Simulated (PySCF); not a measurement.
Intended: C2H9FN2OSi, singlet, geometry from GFN2-xTB, PySCF with CASSCF(10,9)/STO-3G.

PySCF was given this input:
```python
from pyscf import gto, scf, mcscf
import numpy

mol = gto.M(
    atom='''
C     0.568191   -0.587902    2.071792
N    -0.332408   -0.418858    0.956747
C    -1.706990   -0.272885    1.380877
Si    0.199519    0.163702   -0.563784
N     1.654720   -0.523858   -1.163002
O     0.293643    1.782934   -0.606779
F    -0.935916   -0.294791   -1.617484
H     0.573831    0.291943    2.726416
H     1.578979   -0.754569    1.708578
H     0.259926   -1.453784    2.665059
H    -1.849335    0.629243    1.986851
H    -1.997311   -1.141327    1.978584
H    -2.350956   -0.214304    0.508840
H     1.679640   -1.517070   -1.318339
H     2.531146   -0.208785   -0.785180
H     0.431538    2.230197   -1.438485
''',
    basis='sto-3g',
    charge=0,
    spin=0,
    verbose=4,
)

mf = scf.RHF(mol)
mf.kernel()
mc = mcscf.CASSCF(mf, 9, 11)
mc.fix_spin_(ss=0.0)
mc.kernel()
occ = numpy.linalg.eigvalsh(mc.fcisolver.make_rdm1(mc.ci, mc.ncas, mc.nelecas))[::-1]
ss = mc.fcisolver.spin_square(mc.ci, mc.ncas, mc.nelecas)[0]
print('natural occupations', occ.round(4), ' <S^2>', round(ss, 4))
```

What the program printed (banner, timings and long lists left out):

```
******** <class 'pyscf.scf.hf.RHF'> ********
method = RHF
initial guess = minao
damping factor = 0
level_shift factor = 0
DIIS = <class 'pyscf.scf.diis.CDIIS'>
diis_start_cycle = 1
diis_space = 8
diis_damp = 0
SCF conv_tol = 1e-09
SCF conv_tol_grad = None
SCF max_cycles = 50
direct_scf = True
direct_scf_tol = 1e-13
Set gradient conv threshold to 3.16228e-05
Initial guess from minao.
init E= -646.116216765428
  HOMO = -0.239971661812307  LUMO = 0.178132748724625  gap/eV = 11.37720
cycle= 1 E= -644.964023726624  delta_E= 1.15  |g|= 0.577  |ddm|= 4.83
  HOMO = -0.23572775710052  LUMO = 0.471971257943067  gap/eV = 19.25747
cycle= 2 E= -645.094213638909  delta_E= -0.13  |g|= 0.109  |ddm|= 0.974
  HOMO = -0.27732974966958  LUMO = 0.449743066966309  gap/eV = 19.78466
cycle= 3 E= -645.099049192433  delta_E= -0.00484  |g|= 0.0286  |ddm|= 0.185
  HOMO = -0.277699105905645  LUMO = 0.448918401153471  gap/eV = 19.77227
cycle= 4 E= -645.099545796705  delta_E= -0.000497  |g|= 0.00555  |ddm|= 0.0715
  HOMO = -0.279736053542706  LUMO = 0.44829980460167  gap/eV = 19.81086
cycle= 5 E= -645.099566794463  delta_E= -2.1e-05  |g|= 0.00145  |ddm|= 0.0155
  HOMO = -0.279062133905155  LUMO = 0.448770533986888  gap/eV = 19.80534
cycle= 6 E= -645.099568118273  delta_E= -1.32e-06  |g|= 0.000284  |ddm|= 0.00407
  HOMO = -0.279190785940612  LUMO = 0.448751310530706  gap/eV = 19.80831
cycle= 7 E= -645.099568167744  delta_E= -4.95e-08  |g|= 5.28e-05  |ddm|= 0.000821
  HOMO = -0.279176261517762  LUMO = 0.448736295682212  gap/eV = 19.80751
cycle= 8 E= -645.099568169524  delta_E= -1.78e-09  |g|= 1.51e-05  |ddm|= 0.000136
  HOMO = -0.279176486597052  LUMO = 0.448735807031847  gap/eV = 19.80750
cycle= 9 E= -645.099568169725  delta_E= -2.02e-10  |g|= 2.97e-06  |ddm|= 5.73e-05
  HOMO = -0.279176211249057  LUMO = 0.448736030108871  gap/eV = 19.80750
Extra cycle  E= -645.099568169734  delta_E= -8.19e-12  |g|= 1.31e-06  |ddm|= 7.1e-06
converged SCF energy = -645.099568169734
Traceback (most recent call last):
  File "input.py", line 33, in <module>
  File "site-packages/pyscf/mcscf/mc1step.py", line 870, in kernel
  File "site-packages/pyscf/mcscf/casci.py", line 875, in check_sanity
  File "site-packages/pyscf/mcscf/casci.py", line 825, in ncore
AssertionError
```

Q: Diagnose this run.

A: The active electrons leave an odd number for the core. The run stops with an error: `AssertionError`. Mend: 10 active electrons.
```diff
 mf.kernel()
-mc = mcscf.CASSCF(mf, 9, 11)
+mc = mcscf.CASSCF(mf, 9, 10)
 mc.fix_spin_(ss=0.0)
```
The mended run converges to -645.16783 Eh.
